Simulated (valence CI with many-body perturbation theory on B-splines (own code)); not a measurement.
Forbidden lines of Cf83+

Calculated by relativistic CI+MBPT: five valence electrons over a frozen Dirac-Fock core [Ne], a basis of 9 s, 9 p, 8 d, 6 f, 3 g, 1 h functions for each j, with the one-electron correlation potential Σ1 (screened to all orders), the two-electron term Σ2, the three-electron term Σ3, Breit, model QED; selected single and double excitations, second order for the rest (own B-spline code, finite nucleus).

No measured spectrum was set against this ion. As an estimate, large intervals hold to a few tenths of a per cent, small ones and those within an open d or f shell to about a per cent. Among the levels kept, up to 620 cm⁻¹ of a level comes from second order outside the variational space, and about a tenth of that is noise between levels of different J, which matters for small intervals.

Lines 1 to 20 of 20 in falling wavelength, among levels below 2496.1 eV, chosen from the decays that carry over 1 % of a level's rate. Wavelengths and rates use the calculated energies. Electric multipoles are in the length gauge, E1 and E2 with the static RPA response of the core. S is in atomic units (e²a₀⁴ for E2 and M2, e²a₀⁶ for E3), for M1 in squared Bohr magnetons. Weak lines are less certain than strong ones. Lines between different terms over intervals too small for the method are left out, as are lines whose strength nearly cancels. The highest levels of a list are the least certain.

Levels are named by their leading jj configuration (3d3/2^4 stands for four electrons in 3d with j = 3/2), which in mixed levels can hold well under half, so a name can repeat and another be missing. Letters in brackets count levels of one name in rising energy.

```tsv
λ vac (Å)	Upper	Lower	Type	A (s⁻¹)	S (a.u.)
41.65	(3s^2 3p1/2 3p3/2 3d5/2) J=9/2	(3s^2 3p1/2 3p3/2 3d3/2) J=7/2	M1	1.49e+08	3.98e+00
8.923	(3s^2 3p1/2 3p3/2 3d5/2) J=7/2 [a]	(3s^2 3p1/2^2 3d5/2) J=5/2	M1	1.44e+10	3.04e+00
8.815	(3s^2 3p1/2 3p3/2 3d5/2) J=9/2	(3s^2 3p1/2^2 3d5/2) J=5/2	E2	9.91e+08	4.71e-04
8.798	(3s^2 3p1/2 3p3/2 3d3/2) J=5/2 [a]	(3s^2 3p1/2^2 3d3/2) J=3/2	M1	8.08e+09	1.22e+00
8.798	(3s^2 3p1/2 3p3/2 3d3/2) J=5/2 [a]	(3s^2 3p1/2^2 3d3/2) J=3/2	E2	4.91e+08	1.39e-04
8.766	(3s^2 3p1/2 3p3/2 3d5/2) J=5/2 [a]	(3s^2 3p1/2^2 3d5/2) J=5/2	M1	9.38e+09	1.41e+00
8.760	(3s^2 3p1/2 3p3/2^2) J=3/2	(3s^2 3p1/2^2 3p3/2) J=3/2	M1	2.47e+10	2.46e+00
8.760	(3s^2 3p1/2 3p3/2^2) J=3/2	(3s^2 3p1/2^2 3p3/2) J=3/2	E2	5.39e+08	9.92e-05
8.754	(3s^2 3p1/2 3p3/2 3d3/2) J=1/2 [a]	(3s^2 3p1/2^2 3d3/2) J=3/2	M1	1.41e+10	7.03e-01
8.697	(3s^2 3p1/2 3p3/2 3d3/2) J=7/2	(3s^2 3p1/2^2 3d3/2) J=3/2	E2	1.14e+09	4.04e-04
8.667	(3s^2 3p1/2 3p3/2^2) J=5/2	(3s^2 3p1/2^2 3p3/2) J=3/2	M1	4.13e+09	5.98e-01
8.667	(3s^2 3p1/2 3p3/2^2) J=5/2	(3s^2 3p1/2^2 3p3/2) J=3/2	E2	1.93e+09	5.06e-04
8.531	(3s^2 3p1/2 3p3/2^2) J=1/2	(3s^2 3p1/2^2 3p3/2) J=3/2	M1	1.30e+10	5.96e-01
8.531	(3s^2 3p1/2 3p3/2^2) J=1/2	(3s^2 3p1/2^2 3p3/2) J=3/2	E2	1.48e+09	1.19e-04
6.129	(3s 3p1/2^2 3p3/2 3d3/2) J=5/2 [a]	(3s^2 3p1/2^2 3p3/2) J=3/2	E2	2.75e+09	1.27e-04
6.096	(3s 3p1/2^2 3d3/2^2) J=3/2	(3s^2 3p1/2^2 3d3/2) J=3/2	E2	2.41e+09	7.25e-05
6.080	(3s 3p1/2^2 3p3/2 3d3/2) J=7/2	(3s^2 3p1/2^2 3p3/2) J=3/2	E2	4.48e+09	2.66e-04
6.051	(3s 3p1/2^2 3d3/2^2) J=5/2	(3s^2 3p1/2^2 3d3/2) J=3/2	E2	9.33e+09	4.05e-04
5.959	(3s 3p1/2^2 3d3/2^2) J=1/2	(3s^2 3p1/2^2 3d3/2) J=3/2	E2	6.98e+09	9.37e-05
5.185	(3s 3p1/2^2 3p3/2 3d5/2) J=1/2	(3s^2 3p1/2^2 3p3/2) J=3/2	E2	1.78e+10	1.19e-04
```

Time and hardware: the calculation behind this took 2.8 min on one thread of Arm Neoverse V1. The host was shared with other jobs, which can slow a run.
